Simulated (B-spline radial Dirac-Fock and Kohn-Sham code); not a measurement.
# Magnetic form factor of the 4d shell of Pu⁵⁰⁺

System: the Pu⁵⁰⁺ ion, configuration [Kr] 4d8.

Input of the calculation (task.json; shells as n, l, electrons):

```json
{"items": [{
  "Z": 94,
  "q": 50,
  "cfg": [[1, 0, 2], [2, 0, 2], [2, 1, 6], [3, 0, 2], [3, 1, 6], [3, 2, 10], [4, 0, 2], [4, 1, 6], [4, 2, 8]],
  "A": 244,
  "rrms": 5.8948,
  "do": ["scatter"],
  "s": [0.0, 0.08, 0.1, 0.12, 0.15, 0.19, 0.23, 0.29, 0.36, 0.44, 0.55, 0.69, 0.85, 1.06, 1.31, 1.63, 2.02, 2.51, 3.11, 3.86, 4.8, 5.95, 7.39],
  "pz": [0, 0.1, 0.2, 0.3, 0.4, 0.5, 0.6, 0.8, 1.0, 1.2, 1.4, 1.6, 1.8, 2.0, 2.5, 3.0, 4.0, 5.0, 7.0, 10.0, 15.0, 20.0, 30.0, 40.0, 60.0, 100.0],
  "hv_scatter": [1000, 2000, 5000, 8047.8, 17479.3, 30000, 100000, 500000]
}]}
```

Run with: `python xray_run.py task.json out`

The computed values come from a radial finite-basis atomic code: Dirac-Fock orbitals of the configuration average with a finite nucleus. ⟨j_K⟩ is the integral of the 4d radial density with the spherical Bessel function j_K(4πsr), s = sin θ/λ.

| s (Å⁻¹) | ⟨j0⟩ | ⟨j2⟩ | ⟨j4⟩ |
| --- | --- | --- | --- |
| 0 | 1.0000 | 0.0000 | 0.0000 |
| 0.08 | 0.9950 | 0.0020 | 0.0000 |
| 0.1 | 0.9922 | 0.0031 | 0.0000 |
| 0.12 | 0.9887 | 0.0045 | 0.0000 |
| 0.15 | 0.9824 | 0.0070 | 0.0000 |
| 0.19 | 0.9719 | 0.0112 | 0.0000 |
| 0.23 | 0.9591 | 0.0162 | 0.0001 |
| 0.29 | 0.9357 | 0.0254 | 0.0002 |
| 0.36 | 0.9025 | 0.0383 | 0.0005 |
| 0.44 | 0.8574 | 0.0554 | 0.0012 |
| 0.55 | 0.7853 | 0.0820 | 0.0028 |
| 0.69 | 0.6811 | 0.1186 | 0.0064 |
| 0.85 | 0.5535 | 0.1594 | 0.0134 |
| 1.06 | 0.3888 | 0.2037 | 0.0277 |
| 1.31 | 0.2199 | 0.2327 | 0.0511 |

Radial moments of the shell: ⟨r²⟩ = 0.1068, ⟨r⁴⟩ = 0.01668, ⟨r⁶⟩ = 0.003426 in powers of bohr.
